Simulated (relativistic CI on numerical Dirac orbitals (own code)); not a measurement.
**Line list: Forbidden lines, No XCIII**

Computed by Dirac-Coulomb-Breit CI, separate exchange-only KLI orbitals for each configuration, QED by a radiative potential, unscaled Slater integrals (own radial code, finite nucleus).

CI space (outside the closed core 1s2): 2s²2p⁶, 2s²2p⁵3s, 2s²2p⁵3p, 2s²2p⁵3d, 2s2p⁶3s, 2s2p⁶3p, 2s²2p⁵4s, 2s2p⁶3d, 2s²2p⁵4p, 2s²2p⁵4d, 2s²2p⁵4f, 2s²2p⁴3s², 2s²2p⁴3s3p, 2s²2p⁵5s, 2s²2p⁴3s3d, 2s²2p⁵5p, 2s²2p⁴3p², 2s²2p⁵5d, 2s²2p⁵5f, 2s²2p⁵5g, 2s²2p⁴3p3d, 2s2p⁶4s, 2s2p⁵3s², 2s²2p⁴3d², 2s2p⁶4p, 2s2p⁶4d, 2s2p⁶4f, 2s2p⁵3s3p, 2s2p⁵3s3d, 2s2p⁵3p², 2s2p⁵3p3d, 2s2p⁶5s, 2s2p⁶5p, 2s2p⁶5d, 2s2p⁶5f, 2s2p⁶5g. Levels of other configurations are missing.

```csv
λ vac (nm),Lower,Upper,Type,A (s⁻¹),gf,Branching (%)
0.03924,2s²2p⁶ ¹S0 [1],2s2p⁶4d ¹D2 [123],E2,3.26e+13,3.76e-03,2.8
0.04023,2s²2p⁶ ¹S0 [1],2s²2p⁵4f ³F2 [109],E2,3.33e+13,4.04e-03,2.9
0.04064,2s²2p⁶ ¹S0 [1],2s²2p⁵4p ³D2 [100],E2,4.42e+12,5.47e-04,2.8
0.04604,2s²2p⁶ ¹S0 [1],2s²2p⁵5f ¹D2 [83],E2,4.00e+13,6.35e-03,6.7
0.04811,2s²2p⁶ ¹S0 [1],2s2p⁶3d ¹D2 [61],E2,1.13e+14,1.97e-02,15.1
0.04885,2s²2p⁶ ¹S0 [1],2s2p⁶3d ³D2 [59],E2,6.58e+13,1.18e-02,8.9
0.04972,2s²2p⁶ ¹S0 [1],2s²2p⁵3d ³P°2 [54],M2,8.17e+11,1.51e-04,10.0
0.05101,2s²2p⁶ ¹S0 [1],2s²2p⁵3p ³P1 [51],M1,1.28e+12,1.50e-04,2.4
0.05101,2s²2p⁶ ¹S0 [1],2s²2p⁵3p ³D2 [50],E2,3.25e+12,6.33e-04,4.2
0.05108,2s²2p⁶ ¹S0 [1],2s²2p⁵4f ¹D2 [47],E2,6.76e+13,1.32e-02,6.3
0.06766,2s²2p⁶ ¹S0 [1],2s²2p⁵3d ¹D°2 [15],M2,1.88e+12,6.44e-04,61.6
0.07000,2s²2p⁶ ¹S0 [1],2s²2p⁵3p ³P2 [8],E2,7.00e+12,2.57e-03,12.8
0.07773,2s²2p⁵3s ³P°2 [2],2s²2p⁴3s3p ³D°3 [119],E2,9.70e+12,6.15e-03,4.3
0.07833,2s²2p⁶ ¹S0 [1],2s²2p⁵3p ³P1 [5],M1,1.08e+12,2.97e-04,94.0
0.07833,2s²2p⁶ ¹S0 [1],2s²2p⁵3p ³D2 [4],E2,6.28e+12,2.89e-03,99.0
0.14344,2s²2p⁵3d ³F°4 [14],2s²2p⁵5g ³H°6 [90],E2,7.19e+12,2.88e-02,2.2
0.18709,2s²2p⁵3d ³F°4 [14],2s²2p⁵3d ³F°3 [55],M1,1.50e+12,5.52e-03,41.3
0.18743,2s²2p⁵3p ³D3 [6],2s²2p⁵3p ³D2 [50],M1,1.59e+12,4.20e-03,2.1
0.18750,2s²2p⁵3d ³F°3 [11],2s²2p⁵3d ³F°2 [52],M1,1.63e+12,4.30e-03,4.4
0.18809,2s²2p⁵3p ³D2 [4],2s²2p⁵3p ³D1 [20],M1,1.93e+12,3.06e-03,71.3
```

Terms are leading LS components. Brackets give the number of a level in order of energy, since labels repeat. The list gives strong lines, with weight on those to low levels, among the lowest 127 of 838 levels, so that lines to higher ones, which can be the strongest, are missing. Levels whose partners in the same complex of configurations lie outside the list can be far off, and so can their lines. Rates are taken at the computed energies, electric ones in the length gauge.

At this charge energies of transitions that change n are usually good to better than 1 %, and those within a shell (Δn = 0) to a few per cent.

LS names give the leading component of a level, which can be under half, so a name can repeat, a term be missing and a line seem to break the LS rules.

The run behind this took 4.4 s on one thread (processor not recorded).
